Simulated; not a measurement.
Total energies of HfCp2(NCS)2 (C₁₂H₁₀HfN₂S₂) from the program at PBE0-D4/def2-TZVP, gas phase (1 Eh = 27.2114 eV = 2625.5 kJ/mol). The reference geometry is relaxed at PBE-D4/def2-SVP.

| atom | x (Å) | y (Å) | z (Å) |
| --- | --- | --- | --- |
| Hf1 | 0.1014 | -0.1260 | 0.1421 |
| C2 | -2.0913 | 0.1612 | -1.0834 |
| C3 | -2.4266 | -0.2094 | 0.2504 |
| C4 | -1.9886 | -1.5558 | 0.4561 |
| C5 | -1.3808 | -2.0099 | -0.7444 |
| C6 | -1.4235 | -0.9446 | -1.6953 |
| H7 | -2.3182 | 1.1216 | -1.5615 |
| H8 | -2.9342 | 0.4211 | 0.9914 |
| H9 | -2.0837 | -2.1261 | 1.3879 |
| H10 | -0.9252 | -2.9942 | -0.9032 |
| H11 | -1.0380 | -0.9825 | -2.7223 |
| C12 | 0.6795 | 1.7171 | -1.4833 |
| C13 | 1.9208 | 1.1265 | -1.1166 |
| C14 | 2.1426 | 1.3868 | 0.2700 |
| C15 | 1.0479 | 2.1594 | 0.7541 |
| C16 | 0.1339 | 2.3542 | -0.3207 |
| H17 | 0.2314 | 1.7054 | -2.4846 |
| H18 | 2.5817 | 0.5498 | -1.7749 |
| H19 | 2.9983 | 1.0386 | 0.8615 |
| H20 | 0.9169 | 2.5138 | 1.7833 |
| H21 | -0.8051 | 2.9198 | -0.2720 |
| N22 | -0.0096 | -0.1606 | 2.2282 |
| C23 | -0.1355 | -0.1254 | 3.4326 |
| S24 | -0.2983 | -0.0782 | 5.0167 |
| N25 | 1.4800 | -1.6643 | -0.1745 |
| C26 | 2.2841 | -2.5296 | -0.4425 |
| S27 | 3.3405 | -3.6688 | -0.7954 |

| state | geometry | energy (Eh) |
| --- | --- | --- |
| charge 0 singlet | reference | -1416.67951 |
| charge 1 doublet | reference | -1416.38440 |
| charge -1 doublet | reference | -1416.71777 |
| free Hf atom (triplet) | – | -47.84253 |
| free C atom (triplet) | – | -37.80537 |
| free H atom (doublet) | – | -0.50104 |
| free N atom (quartet) | – | -54.54382 |
| free S atom (triplet) | – | -397.97371 |

In the def2 sets Hf takes a core potential; there is no spin–orbit coupling. Single mean-field runs in def2-TZVP are fitted with def2-universal-jkfit.

(1) Work out the vertical ionisation energy to the doublet.

(2) Work out the vertical electron affinity, to the doublet.

(3) Give the fundamental gap IE − EA, the Mulliken electronegativity (IE + EA)/2 and the hardness (IE − EA)/2.

(4) What is the binding energy per atom against free atoms?

(1) E(charge 1 doublet) − E(charge 0 singlet) = -1416.38440 − (-1416.67951) = 0.29511 Eh = 8.03 eV. For comparison, −ε of the highest occupied level is 6.71 eV at this level, 1.32 eV less.

(2) E(charge 0 singlet) − E(charge -1 doublet) = -1416.67951 − (-1416.71777) = 0.03826 Eh = 1.04 eV. The basis lacks diffuse functions, which makes affinities too small.

(3) From the values in Eh: IE − EA = 0.29511 − 0.03826 = 0.25685 Eh = 6.99 eV; (IE + EA)/2 = 4.54 eV; (IE − EA)/2 = 3.49 eV. The HOMO–LUMO gap of the same run is 4.51 eV, 2.48 eV smaller than the fundamental gap.

(4) Atoms: 1 × (-47.84253) + 12 × (-37.80537) + 10 × (-0.50104) + 2 × (-54.54382) + 2 × (-397.97371) = -1411.55243 Eh. Binding: -1411.55243 − (-1416.67951) = 5.12708 Eh = 139.52 eV, or 5.17 eV for each of 27 atoms (no zero-point energy, no counterpoise term).

At PBE0-D4/def2-TZVP the highest occupied level of the charge -1 doublet lies above zero (up to 0.21 eV). By energy differences its removal costs 1.04 eV (vertical, to the charge 0 singlet, at PBE0-D4/def2-TZVP); self-interaction error and the lack of diffuse functions both raise the level.

Cost: 3 timed runs behind this (PBE0-D4/def2-TZVP single point; inputs of 27 atoms) needed 4.3 to 12 s of wall time each, on one NVIDIA H100 GPU, with 2 threads of AMD EPYC 7R13. Launch command: `dft run in.yaml --threads 2 --pin off --events-out ev --progress --plain --max-ram 22528MiB --backend cuda --devices 0, --max-vram 18GiB`. The hosts and some GPUs were shared, so the times are rough. The program was a development build.
